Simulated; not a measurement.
Pa25+, 66 electrons, occupied as [Kr] 4d10 4f14 5s2 5p4 (the NIST ground configuration).

Calculated with a radial shooting solver on a logarithmic mesh with Libxc functionals: Dirac Kohn-Sham, PBEsol, spin-unpolarised, spherical densities, finite nucleus; open shells fill j = l - 1/2 first; Fermi nuclear charge, rms radius 5.6995 fm.

Energy parts (eV):
| part | energy |
|---|---|
| total | -735597.57 |
| kinetic | 895769.83 |
| electron-nucleus | -1851603.58 |
| Hartree | 232148.72 |
| exchange-correlation | -11912.54 |

Orbitals (lengths in bohr, moments of r in powers of bohr; r(90%) holds 90 % of the orbital's charge):
orbital  occ.  eigenvalue (eV)      <r^2>  r(90%)       <r^4>  small-component weight
1s1/2       2        -113234.0  0.0002704  0.0257   2.082e-07                1.24e-01
2s1/2       2        -21578.93   0.003988  0.0909  0.00002838                2.92e-02
2p1/2       2        -20846.46   0.002751  0.0788  0.00001625                2.93e-02
2p3/2       4        -17221.82   0.003916  0.0921  0.00003013                2.49e-02
3s1/2       2        -5887.025    0.02575   0.221    0.001007                1.00e-02
3p1/2       2        -5549.847    0.02313   0.213   0.0008536                9.98e-03
3p3/2       4        -4715.445    0.02925   0.238    0.001338                8.68e-03
3d3/2       4        -4172.287    0.02195   0.213   0.0008480                8.58e-03
3d5/2       6        -4001.591    0.02358   0.220   0.0009652                8.25e-03
4s1/2       2        -1934.846     0.1188   0.464     0.02017                3.65e-03
4p1/2       2        -1782.269     0.1183   0.467     0.02047                3.56e-03
4p3/2       4        -1562.947     0.1451   0.516     0.03054                3.07e-03
4d3/2       4        -1317.065     0.1438   0.523     0.03160                2.87e-03
4d5/2       6        -1276.115     0.1521   0.537     0.03523                2.75e-03
4f5/2       6        -953.1284     0.1426   0.540     0.03519                2.42e-03
4f7/2       8        -942.3076     0.1465   0.546     0.03697                2.38e-03
5s1/2       2        -849.9036     0.4575   0.895      0.2849                1.35e-03
5p1/2       2        -786.6804     0.4823   0.923      0.3194                1.28e-03
5p3/2       2        -723.0379     0.5659   0.997      0.4370                1.15e-03
5d3/2       0        -623.7143     0.6311    1.06      0.5533                1.03e-03
5d5/2       0        -612.0791     0.6564    1.08      0.5975                1.00e-03
5f5/2       0        -491.8957     0.7797    1.20      0.8702                8.27e-04
5f7/2       0        -489.0108     0.7910    1.20      0.8948                8.19e-04
6s1/2       0        -481.7226      1.318    1.50       2.298                6.76e-04
6p1/2       0        -452.1998      1.407    1.55       2.628                6.47e-04
6p3/2       0        -424.9457      1.589    1.65       3.344                5.99e-04

The highest occupied level is 5p3/2 at -723.04 eV. Summed over all electrons, <r^2> = 8.055 bohr^2, which gives a Langevin (diamagnetic) susceptibility term of -6.38 x 10^-6 cm^3/mol. For comparison, the ionisation energy in NIST's Atomic Spectra Database is 760 eV (theoretical). In exact Kohn-Sham theory the highest level is minus the ionisation energy, but local and semilocal functionals leave it too shallow, through self-interaction and a potential that decays too fast; potentials with the right tail come closer. The electron density at the nucleus is 5.716e+06 e/bohr^3.

Beside tabulated values, note that spin-unpolarised runs miss the spin-polarisation part of the exchange energy of open shells.

Cost: the run behind this took 0.2 s (wall time) on one thread (processor not recorded).
